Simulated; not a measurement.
Task: The mean radii <r> (bohr) of the occupied orbitals of an atom or ion are listed with their occupations. Method: non-relativistic Kohn-Sham, LDA (Slater exchange, Perdew-Wang correlation), spin-unpolarised, spherical densities, point nucleus; computed with a radial shooting solver on a logarithmic mesh with Libxc functionals.

orbital  occ.      <r>
1s          2  0.01439
2s          2  0.05994
2p          6  0.05046
3s          2   0.1477
3p          6   0.1396
3d         10   0.1203
4s          2   0.3080
4p          6   0.3054
4d         10   0.2973
4f         14   0.2767
5s          2   0.6089
5p          6   0.6258
5d         10   0.6672
5f         10   0.7813
6s          2    1.234
6p          6    1.314

Name the element and its charge.

Result: Z = 105, dubnium, charge +9: Db9+ in [Rn] 5f10. The 1s radius gives Z: for a bare nucleus <r> = 1.5/Z, 0.01429 bohr for Z = 105, and screening makes it slightly larger (0.01439 here). The occupations add up to 96, and the charge is Z minus that.

Cost: the run behind this took 0.16 s of wall time on one thread (processor not recorded).
